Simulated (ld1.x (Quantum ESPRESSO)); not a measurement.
# protactinium, PAW: configuration errors across variants

ld1.x (Quantum ESPRESSO) 7.5 input, shortened:

```
&input
   title='Pa', zed=91., rel=2, dft='PBE', iswitch=3,
   config='[Rn] 5f2 6d1 7s1 7p1', rel_dist='average'
 /
 &inputp
   pseudotype=3, lpaw=.true., tm=.true., lloc=-2, rcloc=2.15,
   nlcc=.true., new_core_ps=.true., rcore=1.20,
   which_augfun='PSQ', rmatch_augfun_nc=.true.
 /
8
6S  1  0   2.00   0.00  1.90  2.40  0.0
7S  2  0   1.00   0.00  1.90  2.40  0.0
6P  2  1   6.00   0.00  2.40  2.60  0.0
7P  3  1   1.00   0.00  2.40  2.60  0.0
5D  3  2  10.00   0.00  1.50  1.60  0.0
6D  4  2   1.00   0.00  1.50  1.60  0.0
5F  4  3   2.00   0.00  1.05  1.25  0.0
5F  4  3   0.00   1.00  1.05  1.25  0.0
 &test
   configts(1)='5d10 5f2 6s2 6p6 6d1 7s1 7p1'
 /
```

Open shells are filled in proportion to 2j + 1 (rel_dist='average').

All-electron excitation energies from the reference (eV): (1) 5d10 5f2 6s2 6p6 6d1 7s2 7p0 -3.033; (2) 5d10 5f2 6s2 6p6 6d1 7s1 7p0 3.564; (3) 5d10 5f2 6s2 6p6 6d1 7s0 7p0 15.387; (4) 5d10 5f2 6s2 6p6 6d0 7s2 7p1 -1.503; (5) 5d10 5f2 6s2 6p6 6d1 7s0 7p1 7.349; (6) 5d10 5f2 6s2 6p6 6d1 7s0 7p2 3.193; (7) 5d10 5f3 6s2 6p6 6d0 7s1 7p0 4.060.

2 further variants failed, have other tests or too few solved ones, and are left out.

Errors AE − PS in meV (a dash: test not solved or not reliable):

| change | (1) | (2) | (3) | (4) | (5) | (6) | (7) | bound ghosts |
| --- | --- | --- | --- | --- | --- | --- | --- | --- |
| base | +1.3 | +0.6 | +11 | +48 | +3.6 | +1.2 | +66 | not determined |
| waves 5d (bound): rcut 1.34, rcutus 1.42 bohr; 6d (bound): rcut 1.34, rcutus 1.42 bohr | +2.4 | +1.5 | +19 | +106 | +6.1 | +2.0 | – | not determined |
| local potential all-electron potential smoothed inside 1.78 bohr (lloc = -2) | +0.7 | +0.2 | +4.4 | +18 | +1.4 | +0.5 | +23 | not determined |
| waves 6s (bound): rcut 1.60, rcutus 1.70 bohr; 7s (bound): rcut 1.60, rcutus 1.70 bohr | 0.0 | +0.1 | +0.4 | +1.8 | -0.2 | 0.0 | +7.9 | not determined |
| waves 5f (bound): rcut 0.84, rcutus 0.88 bohr; 5f channel at 1 Ry: rcut 0.84, rcutus 0.88 bohr | +1.5 | +0.5 | +12 | +49 | +3.7 | +1.3 | +86 | not determined |
| local potential all-electron potential smoothed inside 2.05 bohr (lloc = -1) | +1.0 | +0.2 | +4.7 | +28 | +1.9 | +0.8 | +36 | not determined |

(1) Give the same row for: core correction a·sin(br)/r model core, default radius (ld1.x builds one for every PAW set, though the input has nlcc=.false.).

Answers

(1) +1.0, +0.4, +8.7, +36, +2.8, +0.9, +58; bound ghosts: not determined.

Cost: 6 timed runs behind this took 5.9 to 6.2 s of wall time each (median 5.9 s), on one thread (processor not recorded).
